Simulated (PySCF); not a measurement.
BLYP on Po⁻ (polonium, charge -1), [Xe] 4f14 5d10 6s2 6p5, 2P determinant. Calculation: PySCF 2.14, in aug-cc-pVQZ-PP with ECP60MDF (7s7p5d3f2g, 92 functions); a scalar-relativistic core potential.

```
cycle= 1 E= -237.830942665767  delta_E= -0.0138  |g|= 0.0157  |ddm|= 0.682
cycle= 2 E= -237.831095380099  delta_E= -0.000153  |g|= 0.00644  |ddm|= 0.0468
cycle= 3 E= -237.831114554738  delta_E= -1.92e-05  |g|= 0.0008  |ddm|= 0.0138
cycle= 4 E= -237.831114822118  delta_E= -2.67e-07  |g|= 0.000518  |ddm|= 0.00373
cycle= 5 E= -237.831115071586  delta_E= -2.49e-07  |g|= 0.000227  |ddm|= 0.00216
cycle= 6 E= -237.83111510404  delta_E= -3.25e-08  |g|= 2.13e-05  |ddm|= 0.000559
cycle= 7 E= -237.831115104705  delta_E= -6.65e-10  |g|= 6.68e-07  |ddm|= 7.91e-05
converged SCF energy = -237.831115104705  <S^2> = 0.75267215  2S+1 = 2.0026704
```

Highest occupied orbital energy: 0.797 eV; ⟨L²⟩ = 2.03; populations by l: s 4.00, p 11.00, d 10.00, f 0.00.

Task: Can this result be used?

Result: With care. Self-consistency was reached. Energies and moments cover only the electrons outside the core potential. Spin-orbit coupling, absent here, splits the open shell strongly. At BLYP the highest occupied level has a positive energy, so only the finite basis holds that electron; in a semilocal or global hybrid functional this comes from self-interaction and does not mean that the real anion is unbound.
